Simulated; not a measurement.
Reactions of H6OSSi2 (`O[SiH]([SiH3])S`).

Isolated molecules relaxed with PBE0-D4/def2-TZVP; ΔE leaves out vibrations. CCSD(T)/CBS is the MP2 limit (def2-TZVPP, def2-QZVPP) plus CCSD(T) − MP2 in def2-TZVPP, frozen cores. This one scheme is used for every species. Functionals use def2-TZVPP. For Br outer-core shells are correlated without core-valence functions, which leaves a few kJ/mol of doubt a bond. Scalar relativity is left out up to krypton. Each species was taken in one conformer, which may not be the lowest.

```json
{"reaction": "`O[SiH]([SiH3])S` + `O[SiH2][AlH2]` → `[AlH2][SiH2]O[SiH3]` + `O[SiH2]S`", "ωB97M-V (kJ/mol)": "-112", "CCSD/CBS(def2) (kJ/mol)": "-114", "r2SCAN-D4 (kJ/mol)": "-103", "B2PLYP (kJ/mol)": "-115", "CCSD(T)/CBS(def2) (kJ/mol)": "-110"}
{"reaction": "`O[SiH]([SiH3])S` + CH₃OH → `CO[SiH](O)[SiH3]` + H₂S", "ωB97M-V (kJ/mol)": "-44", "CCSD/CBS(def2) (kJ/mol)": "-44", "r2SCAN-D4 (kJ/mol)": "-40", "B2PLYP (kJ/mol)": "-46", "CCSD(T)/CBS(def2) (kJ/mol)": "-42"}
{"reaction": "`O[SiH]([SiH3])S` + `N[SiH](N)S` → `N[SiH]([SiH3])S` + `N[SiH](O)S`", "ωB97M-V (kJ/mol)": "0", "CCSD/CBS(def2) (kJ/mol)": "1", "r2SCAN-D4 (kJ/mol)": "0", "B2PLYP (kJ/mol)": "1", "CCSD(T)/CBS(def2) (kJ/mol)": "1"}
{"reaction": "`O[SiH]([SiH3])S` + `CC1B[SiH2]1` → `[SiH3]C1B[SiH2]1` + `C[SiH](O)S`", "ωB97M-V (kJ/mol)": "-93", "CCSD/CBS(def2) (kJ/mol)": "-90", "r2SCAN-D4 (kJ/mol)": "-84", "B2PLYP (kJ/mol)": "-82", "CCSD(T)/CBS(def2) (kJ/mol)": "-86"}
{"reaction": "`O[SiH]([SiH3])S` + `O[SiH2]O[SiH2]S` → `O[SiH2][SiH](O)S` + `[SiH3]O[SiH2]S`", "ωB97M-V (kJ/mol)": "32", "CCSD/CBS(def2) (kJ/mol)": "32", "r2SCAN-D4 (kJ/mol)": "33", "B2PLYP (kJ/mol)": "30", "CCSD(T)/CBS(def2) (kJ/mol)": "33"}
{"reaction": "`O[SiH]([SiH3])S` + HCl → `O[SiH]([SiH3])Cl` + H₂S", "ωB97M-V (kJ/mol)": "-44", "CCSD/CBS(def2) (kJ/mol)": "-44", "r2SCAN-D4 (kJ/mol)": "-42", "B2PLYP (kJ/mol)": "-45", "CCSD(T)/CBS(def2) (kJ/mol)": "-42"}
{"reaction": "`O[SiH]([SiH3])S` + `O[SiH](Br)O[SiH3]` → `[SiH3]O[SiH](Br)O[SiH3]` + `O[SiH2]S`", "ωB97M-V (kJ/mol)": "-113", "CCSD/CBS(def2) (kJ/mol)": "-116", "r2SCAN-D4 (kJ/mol)": "-104", "B2PLYP (kJ/mol)": "-115", "CCSD(T)/CBS(def2) (kJ/mol)": "-112"}
{"reaction": "`O[SiH]([SiH3])S` + CH₃SH → `CS[SiH](O)S` + SiH₄", "ωB97M-V (kJ/mol)": "-79", "CCSD/CBS(def2) (kJ/mol)": "-74", "r2SCAN-D4 (kJ/mol)": "-75", "B2PLYP (kJ/mol)": "-75", "CCSD(T)/CBS(def2) (kJ/mol)": "-76"}
{"reaction": "`O[SiH]([SiH3])S` + `OCO` → `OCO[SiH3]` + `O[SiH2]S`", "ωB97M-V (kJ/mol)": "-84", "CCSD/CBS(def2) (kJ/mol)": "-84", "r2SCAN-D4 (kJ/mol)": "-76", "B2PLYP (kJ/mol)": "-87", "CCSD(T)/CBS(def2) (kJ/mol)": "-81"}
{"reaction": "`O[SiH]([SiH3])S` + CH₄ → `C[SiH](O)S` + SiH₄", "ωB97M-V (kJ/mol)": "-17", "CCSD/CBS(def2) (kJ/mol)": "-13", "r2SCAN-D4 (kJ/mol)": "-8", "B2PLYP (kJ/mol)": "-13", "CCSD(T)/CBS(def2) (kJ/mol)": "-11"}
```

Largest T1 diagnostic: 0.014, for `[SiH3]C1B[SiH2]1`.

Wall times of runs on species here (2 to 13 atoms): PBE0-D4/def2-TZVPP single point (26 runs), 0.2 to 6 s each on 2 to 4 threads, plus one NVIDIA H100 GPU for one of the runs; CCSD(T)/def2-QZVPP single point (7 runs), 0.95 to 87 s each on 2 to 4 threads, plus one NVIDIA H100 GPU for one of the runs; B97M-V/def2-TZVPP single point (21 runs), 0.55 to 18 s each on 2 to 4 threads; MP2/def2-QZVPP single point (19 runs), 5.5 to 41 s each on 2 to 4 threads, plus one NVIDIA H100 GPU for one of the runs; PBE0-D4/def2-TZVP relaxation (26 runs), 0.6 s to 4.5 min each on 2 to 4 threads, plus one NVIDIA H100 GPU for one of the runs; PBE0-D4/def2-TZVP vibrational analysis (21 runs), 1.5 s to 5.7 min each on 2 to 4 threads. They ran on various AMD EPYC, Arm Neoverse and Intel Xeon processors (where recorded). Some hosts and some GPUs were shared with other jobs. The program was a development build.
